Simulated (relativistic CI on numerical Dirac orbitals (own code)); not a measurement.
A reference radial Dirac CI calculation of Hs³⁺ gave the lowest total energy -42717.30285 Ha in 69 SCF steps, from this input:

```
atom Hs  Z=108  charge=3  electrons=105
nucleus A=269  rms_radius_fm=5.9666
hamiltonian dirac-coulomb  breit=on  qed=on  c_scale=1
orbitals kli  potential=per-configuration
slater_scale 1
correlation none
mixing on
grid step=0.0125 r_max=80.9
scf mixing=0.4 start=green max_iterations=150 tolerance=2e-08 node_fill=0.05
configurations
  [Rn] 5f14 6d4 7s
  [Rn] 5f14 6d5
  [Rn] 5f14 6d3 7s2
  [Rn] 5f14 6d4 7p
  [Rn] 5f14 6d2 7s2 7p
end
```

One setting was then changed (and the iteration limit cut to 65), and the output read:

```
error: configuration [Rn] 5f14 6d4 7s has 105 electrons, the ion has 103
end: refused
```

(1) Which setting was changed?
A. QED terms
B. speed of light
C. charge
D. Breit term

## Answers

(1) C. The charge 5. This setting is bad on purpose; its numbers may not be properties of the ion.
